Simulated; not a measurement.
Reaction (ligand exchange at a Ga–C bond): `C#[C][Ga]([F])[Cl]` + `CCO` → `CC[O][Ga]([F])[Cl]` + `C#C`

Computed with an electronic-structure code on PBE0-D4/def2-TZVP structures; ΔE is electronic, products minus reactants. CCSD(T)/CBS adds triple-zeta CCSD(T) − MP2 to the extrapolated MP2 energy (def2 sets, frozen cores). This one scheme is used for every species. DFT in def2-TZVPP. B3LYP here is the variant with VWN-RPA as its local correlation; programs differ in this. For Ga outer-core shells are correlated without core-valence functions, which leaves a few kJ/mol of doubt a bond. Scalar relativity is left out up to krypton. Each species was taken in one conformer, which may not be the lowest.

`C#[C][Ga]([F])[Cl]`:

Cartesian coordinates in Å:
```
C 1.258 -0.812 1.193
C 0.464 -0.273 0.464
Ga -0.775 0.547 -0.690
F -1.450 2.100 -0.297
Cl -1.459 -0.277 -2.510
H 1.961 -1.286 1.840
```

`CCO`:

Cartesian coordinates in Å:
```
C -0.023 -0.877 -0.252
C -0.074 0.635 -0.216
O -0.257 1.147 1.088
H 0.070 -1.239 -1.279
H -0.929 -1.303 0.185
H 0.837 -1.256 0.310
H -0.926 0.998 -0.795
H 0.832 1.055 -0.677
H 0.469 0.840 1.636
```

`CC[O][Ga]([F])[Cl]`:

Z-matrix (Å, degrees):
```
C
C 1 1.511
H 1 1.095 2 110.9
H 1 1.092 2 110.6 3 -120.8
H 1 1.093 2 110.6 3 119.2
O 2 1.420 1 112.4 3 64.9
H 2 1.097 1 110.1 3 -59.1
H 2 1.094 1 110.3 3 -177.3
Ga 6 1.758 2 121.9 1 -68.0
F 9 1.745 6 119.4 2 -6.2
Cl 9 2.105 6 122.1 2 175.1
```

`C#C`:

```xyz
4

C    -0.078    0.563    0.187
C     0.078   -0.563   -0.187
H    -0.216    1.565    0.519
H     0.216   -1.565   -0.519
```

```json
{"level": "B97M-V", "ΔE (kJ/mol)": "-17.8", "difference from CCSD(T)/CBS": "-1.3"}
{"level": "B3LYP-D4", "ΔE (kJ/mol)": "-19.9", "difference from CCSD(T)/CBS": "-3.4"}
{"level": "PBE-QIDH", "ΔE (kJ/mol)": "-12.1", "difference from CCSD(T)/CBS": "4.4"}
{"level": "PBE", "ΔE (kJ/mol)": "-12.3", "difference from CCSD(T)/CBS": "4.2"}
{"level": "r2SCAN0", "ΔE (kJ/mol)": "-13.8", "difference from CCSD(T)/CBS": "2.7"}
{"level": "RPA@PBE/def2-TZVPP", "ΔE (kJ/mol)": "-15.7", "difference from CCSD(T)/CBS": "0.8"}
{"level": "CCSD/def2-SVP", "ΔE (kJ/mol)": "-26.0", "difference from CCSD(T)/CBS": "-9.5"}
{"level": "CCSD(T)/def2-SVP", "ΔE (kJ/mol)": "-26.6", "difference from CCSD(T)/CBS": "-10.1"}
{"level": "MP2/def2-TZVPP", "ΔE (kJ/mol)": "-16.7", "difference from CCSD(T)/CBS": "-0.2"}
{"level": "HF/CBS(def2)", "ΔE (kJ/mol)": "-13.3", "difference from CCSD(T)/CBS": "3.2"}
{"level": "CCSD(T)/CBS", "ΔE (kJ/mol)": "-16.5", "difference from CCSD(T)/CBS": "0"}
```

Largest T1 diagnostic among the species: 0.014.

From PBE to PBE0 (25 % exact exchange), in def2-TZVPP and without D4, ΔE moves by +3.1 kJ/mol. The D4 term adds −5.0 kJ/mol with B3LYP and −2.9 kJ/mol with PBE0; it sums over pairs of atoms, weighted by their polarisabilities, and B3LYP, whose exchange is more repulsive, gets the larger term.

CCSD(T)/CBS has its own doubt, a few kJ/mol and more with outer-core shells, so smaller differences from it don't rank the levels.

Wall times of runs on species here (4 to 11 atoms): CCSD(T)/def2-SVP single point (4 runs), 0.25 to 3.9 s each on 2 to 4 threads, plus one NVIDIA H100 GPU for one of the runs; PBE0-D4/def2-TZVPP single point (4 runs), 0.4 to 2.8 s each on 2 to 4 threads, plus one NVIDIA H100 GPU for one of the runs; B3LYP-D4/def2-TZVPP single point (4 runs), 0.45 to 3.4 s each on 2 to 4 threads, plus one NVIDIA H100 GPU for one of the runs; CCSD(T)/def2-TZVPP single point (4 runs), 1.1 to 76 s each on 2 to 4 threads, plus one NVIDIA H100 GPU for one of the runs; PBE0-D4/def2-TZVP relaxation (4 runs), 2.4 to 32 s each on 2 to 4 threads, plus one NVIDIA H100 GPU for one of the runs; PBE0-D4/def2-TZVP vibrational analysis (4 runs), 6 s to 2 min each on 2 to 4 threads, plus one NVIDIA H100 GPU for one of the runs. The processor was AMD EPYC 7R13 (where recorded). Some hosts and some GPUs were shared, so the times are rough. The program was a development build.
